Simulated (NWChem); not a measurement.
Species: bifluoride (HF2 anion); SMILES of its parts F.[F-]

```xyz
3

F      0.0000     0.0000    -1.1503
H      0.0000     0.0000     0.0000
F      0.0000     0.0000     1.1503
```
Atoms are numbered in this order, from 1.

All runs: NWChem. Structure relaxed at the B3LYP/def2-SVPD level. Level: B3LYP/aug-cc-pVDZ with COSMO at NWChem's default radii, gas-phase geometry; rows give the dielectric constant. Reactions with the solvent are ignored.

```csv
dielectric constant,electrostatic solvation energy (kcal/mol)
4.8,-56.8
20.7,-68.3
25.0,-68.9
46.7,-70.3
78.4,-70.9
```
